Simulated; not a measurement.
C3H10N, charge +1, quintet, at a GFN2-xTB geometry of the parent state (a higher spin typed on purpose: for a closed-shell molecule this is an excited state); HF/STO-3G.

The input:
Input:
```yaml
crystal:
  periodic: [false, false, false]
  atoms:
    - {symbol: C, position_ang: [1.21296475, -0.43505659, 1.05745699]}
    - {symbol: C, position_ang: [0.49340484, 0.73006851, 0.40560672]}
    - {symbol: N, position_ang: [-0.22912828, 0.30572748, -0.83364535]}
    - {symbol: C, position_ang: [-1.42679703, -0.52369353, -0.58580884]}
    - {symbol: H, position_ang: [1.90138003, -0.91149101, 0.36319589]}
    - {symbol: H, position_ang: [1.79585188, -0.06458150, 1.89576360]}
    - {symbol: H, position_ang: [0.52350240, -1.17871165, 1.44533444]}
    - {symbol: H, position_ang: [1.21504360, 1.49985744, 0.12601840]}
    - {symbol: H, position_ang: [-0.23433377, 1.16776361, 1.09065133]}
    - {symbol: H, position_ang: [0.42852521, -0.22443572, -1.42056931]}
    - {symbol: H, position_ang: [-0.51217892, 1.14132391, -1.35893829]}
    - {symbol: H, position_ang: [-2.12795182, 0.01940297, 0.04481675]}
    - {symbol: H, position_ang: [-1.91645003, -0.76834228, -1.52611082]}
    - {symbol: H, position_ang: [-1.14692605, -1.44878838, -0.08817373]}
basis:
  gaussian:
    orbitals: STO-3G
hamiltonian:
  xc: hf
total_charge: 1
magnetization: {spin_polarized: false, initial_magnetization: 4}
```

Problem. Write the output that the program gives for this input, abridged.

Solution. 
```
Functional definition: HF
426 factors; integrals over basis functions are off by at most 3.9e-5 eV
mean field evaluation 1: about -4632.2765 eV, gradient 2.7e1 eV
mean field evaluation 2: about -4632.7703 eV, gradient 2.7e1 eV
mean field evaluation 4: about -4634.8401 eV, gradient 1.8e1 eV
mean field evaluation 8: about -4639.6655 eV, gradient 2.6e0 eV
mean field evaluation 16: about -4639.8960 eV, gradient 6.2e-2 eV
mean field evaluation 32: about -4639.3947 eV, gradient 3.9e0 eV
mean field evaluation 64: about -4637.9552 eV, gradient 9.7e0 eV
mean field evaluation 96: about -4639.4551 eV, gradient 1.6e0 eV
mean field evaluation 128: about -4639.3627 eV, gradient 1.7e0 eV
mean field evaluation 160: about -4639.2065 eV, gradient 1.8e0 eV
mean field evaluation 192: about -4638.2045 eV, gradient 1.7e0 eV
mean field evaluation 224: about -4639.0771 eV, gradient 6.9e-1 eV
mean field evaluation 256: about -4637.9890 eV, gradient 4.1e0 eV
mean field evaluation 288: about -4634.2701 eV, gradient 1.2e1 eV
mean field evaluation 320: about -4639.3056 eV, gradient 1.4e0 eV
mean field evaluation 352: about -4635.5660 eV, gradient 8.8e0 eV
mean field evaluation 384: about -4638.3332 eV, gradient 4.3e0 eV
mean field evaluation 416: about -4629.2130 eV, gradient 1.0e1 eV
mean field -4639.88852976 eV, -170.5127584394 hartree, gradient 2.0e-5 eV, S^2 6.000000; 3 other end points of the search recorded, 0 dependent functions left out
reference -4639.88852976 eV, -170.5127584394 hartree; 19, 15 occupied and 11, 15 virtual orbitals, 426 factors
Total energy: -4639.88852976 eV, -170.5127584394 hartree
```
